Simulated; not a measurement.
`[F][Zn][N]([SiH3])[SiH3]` + HCl → `[SiH3][N]([SiH3])[Zn][Cl]` + H–F  (ligand exchange at a Zn–F bond)

Isolated molecules relaxed with PBE0-D4/def2-TZVP; ΔE leaves out vibrations. CCSD(T)/CBS is the MP2 limit (def2-TZVPP, def2-QZVPP) plus CCSD(T) − MP2 in def2-TZVPP, frozen cores. This one scheme is used for every species. Functionals use def2-TZVPP. B3LYP here is the variant with VWN-RPA as its local correlation; programs differ in this. HSE06 is defined as in plane-wave codes. Scalar relativity is left out up to krypton. Each species was taken in one conformer, which may not be the lowest.

```
             level  ΔE (kcal/mol)  difference from CCSD(T)/CBS
       LDA (SPW92)          -14.5                          1.5
         revPBE-D4          -14.1                          1.9
           BLYP-D4          -12.4                          3.6
         r2SCAN-D4          -14.5                          1.5
            B97M-V          -13.6                          2.4
           PBE0-D4          -16.4                         -0.4
          B3LYP-D4          -14.4                          1.6
        r2SCANh-D4          -15.4                          0.6
        r2SCAN0-D4          -16.6                         -0.6
          HSE06-D4          -16.5                         -0.5
          BHLYP-D4          -16.3                         -0.3
      CAM-B3LYP-D4          -13.8                          2.2
           ωB97X-V          -14.3                          1.7
           ωB97M-V          -15.1                          0.9
            B2PLYP          -14.1                          1.9
          PBE-QIDH          -16.8                         -0.8
               PBE          -13.5                          2.5
            revPBE          -13.2                          2.8
              BLYP          -11.3                          4.7
            r2SCAN          -14.3                          1.7
              PBE0          -15.8                          0.2
             B3LYP          -13.4                          2.6
           r2SCANh          -15.2                          0.8
           r2SCAN0          -16.3                         -0.3
             HSE06          -15.9                          0.1
             BHLYP          -15.4                          0.6
         CAM-B3LYP          -13.1                          2.9
           LC-ωPBE          -13.7                          2.3
RPA@PBE/def2-TZVPP          -13.1                          2.9
       HF/def2-SVP          -16.1                         -0.1
     CCSD/def2-SVP          -12.3                          3.7
  CCSD(T)/def2-SVP          -12.3                          3.7
    MP2/def2-TZVPP          -15.9                          0.1
   CCSD/def2-TZVPP          -15.1                          0.9
CCSD(T)/def2-TZVPP          -15.1                          0.9
     HF/def2-QZVPP          -16.3                         -0.3
    MP2/def2-QZVPP          -16.2                         -0.2
SCS-MP2/def2-QZVPP          -15.0                          1.0
     MP2/CBS(def2)          -16.8                         -0.8
    CCSD/CBS(def2)          -16.0                          0.0
       CCSD(T)/CBS          -16.0                            0
```

Largest T1 diagnostic among the species: 0.016.

At CCSD(T), def2-SVP lies +3.6 kcal/mol from the extrapolated value and def2-TZVPP +0.9 kcal/mol. In def2-TZVPP, CCSD(T) changes the Hartree–Fock value by +1.9 kcal/mol (the triples alone add +0.0 kcal/mol) and MP2 by +1.1 kcal/mol.

CCSD(T)/CBS has its own doubt, a few kJ/mol, so smaller differences from it don't rank the levels.

Wall-clock times of runs on species here (2 to 11 atoms): CCSD(T)/def2-SVP single point (2 runs), 0.1 to 0.15 s each on 2 threads; BLYP-D4/def2-TZVPP single point (4 runs), 0.15 to 2.4 s each on 2 to 4 threads; BHLYP-D4/def2-TZVPP single point (4 runs), 0.2 to 7 s each on 2 to 4 threads; r2SCANh-D4/def2-TZVPP single point (4 runs), 0.45 to 8.5 s each on 2 to 4 threads; wB97X-V/def2-TZVPP single point (4 runs), 0.4 to 10 s each on 2 to 4 threads; PBE0-D4/def2-TZVP vibrational analysis (4 runs), 1.2 s to 3.1 min each on 2 to 4 threads. They ran on Intel Xeon 6975P-C or Intel Xeon Platinum 8375C (where recorded). Some hosts were shared with other jobs. The program was a development build.
